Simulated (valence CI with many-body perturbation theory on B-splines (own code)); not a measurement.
Results of a calculation; reference values are marked as such.
**Hyperfine factors and g values of Mt104+**

Level of theory: relativistic CI+MBPT: three valence electrons over a frozen Dirac-Fock core [He], radial functions for each j: 11 s, 11 p, 9 d, 7 f, 5 g, 2 h, 1 i, with the one-electron correlation potential Σ1, the two-electron term Σ2, the three-electron term Σ3, Breit, model QED; selected CI, second order for the rest (own B-spline code, finite nucleus).

The last digits are not significant, and no measured levels were compared; by estimate large intervals hold to a few tenths of a per cent, small ones and those within an open d or f shell to about a per cent.

A/g_I is the dipole constant over the nuclear g factor μ/I (μ in nuclear magnetons, uniformly magnetised nucleus), B/Q the quadrupole constant per barn. Both hold the static response of the core; the bare values leave it out. Large factors of s and p1/2 electrons are usually good to 5 to 10 %; those of open d and f shells near neutrality can be off by tens of per cent, and small factors of p3/2, d and f electrons come from cancelling terms and can be off by a factor of two or in sign, in half-filled shells by more. B is blank for J = 1/2, where it vanishes, and for nearly pure S terms. Energies count from the lowest level.

Levels are named by their leading jj configuration (3d3/2^4 stands for four electrons in 3d with j = 3/2), which in mixed levels can hold well under half, so a name can repeat and another be missing. Letters in brackets count levels of one name in rising energy.

```csv
Level,E (eV),g,A/g_I (MHz),A/g_I bare,B/Q (MHz/b),B/Q bare
(2s^2 2p1/2) J=1/2,0,0.534,8.55e+07,8.54e+07,,
(2s 2p1/2^2) J=1/2,514,1.892,2.13e+08,2.11e+08,,
(2s^2 2p3/2) J=3/2,9830,1.251,3120000,3170000,6830000,6830000
(2s 2p1/2 2p3/2) J=3/2 [a],10168,1.564,4.42e+07,4.38e+07,5270000,5280000
(2s 2p1/2 2p3/2) J=5/2,10204,1.235,6.17e+07,6.13e+07,6450000,6460000
(2s 2p1/2 2p3/2) J=3/2 [b],10349,0.926,1010000,1310000,3150000,3160000
(2s 2p1/2 2p3/2) J=1/2,10355,1.274,-9.47e+07,-9.38e+07,,
(2p1/2^2 2p3/2) J=3/2,10866,1.254,2940000,3090000,6700000,6710000
(2s 2p3/2^2) J=5/2,20028,1.372,4.55e+07,4.51e+07,348000,349000
(2s 2p3/2^2) J=1/2,20225,1.865,2.15e+08,2.13e+08,,
(2s 2p3/2^2) J=3/2,20227,1.126,-3.94e+07,-3.88e+07,-284000,-284000
(2p1/2 2p3/2^2) J=3/2,20597,1.394,-1.37e+07,-1.34e+07,141000,141000
(2p1/2 2p3/2^2) J=5/2,20610,1.108,1.96e+07,1.97e+07,-12500,-12500
(2p1/2 2p3/2^2) J=1/2,20722,0.534,8.62e+07,8.59e+07,,
(2s^2 3s) J=1/2,28604,1.948,6.32e+07,6.27e+07,,
(2s^2 3p1/2) J=1/2,28758,0.621,2.68e+07,2.67e+07,,
(2s 2p1/2 3s) J=1/2 [a],28922,2.339,1.31e+08,1.30e+08,,
(2s 2p1/2 3s) J=3/2,28953,1.455,1.21e+08,1.20e+08,-232000,-232000
(2s 2p1/2 3s) J=1/2 [b],29029,0.560,1.11e+08,1.10e+08,,
(2s 2p1/2 3p1/2) J=1/2 [a],29045,0.192,-1570000,-1090000,,
(2s 2p1/2 3p1/2) J=3/2,29073,1.009,1.09e+08,1.08e+08,-220000,-221000
(2s 2p1/2 3p1/2) J=1/2 [b],29189,1.828,2.18e+08,2.16e+08,,
(2p1/2^2 3s) J=1/2,29519,1.951,6.23e+07,6.18e+07,,
(2p1/2^2 3p1/2) J=1/2,29625,0.611,2.71e+07,2.71e+07,,
(2p3/2^3) J=3/2,30536,1.248,2990000,3130000,-6890000,-6900000
(2s^2 3p3/2) J=3/2,31664,1.297,994000,1020000,2300000,2300000
(2s^2 3d3/2) J=3/2,31751,0.763,638000,639000,455000,456000
(2s 2p1/2 3p3/2) J=3/2 [a],31980,1.382,9760000,9670000,2260000,2260000
(2s 2p1/2 3p3/2) J=5/2,32014,1.261,6.07e+07,6.03e+07,2060000,2060000
(2s 2p1/2 3p3/2) J=3/2 [b],32026,1.187,3.20e+07,3.19e+07,663000,664000
(2s 2p1/2 3p3/2) J=1/2,32032,1.356,-9.86e+07,-9.78e+07,,
(2s 2p1/2 3d3/2) J=3/2 [a],32053,0.587,-1.39e+07,-1.37e+07,432000,433000
(2s 2p1/2 3d3/2) J=5/2,32087,0.943,6.05e+07,6.01e+07,227000,228000
(2s 2p1/2 3d3/2) J=3/2 [b],32107,1.061,5.49e+07,5.44e+07,274000,274000
(2s 2p1/2 3d3/2) J=1/2,32114,0.465,-9.94e+07,-9.86e+07,,
(2s^2 3d5/2) J=5/2,32369,1.166,255000,254000,438000,440000
(2p1/2^2 3p3/2) J=3/2,32552,1.294,314000,358000,2250000,2250000
(2p1/2^2 3d3/2) J=3/2,32620,0.762,547000,546000,431000,433000
(2s 2p1/2 3d5/2) J=5/2 [a],32675,1.280,1.21e+07,1.19e+07,426000,428000
(2s 2p1/2 3d5/2) J=7/2,32708,1.178,4.32e+07,4.28e+07,193000,194000
```

Timing: the calculation behind this took 92 s of wall time on one thread of Intel Xeon Platinum 8488C (Sapphire Rapids). The host was shared, so the time is rough.
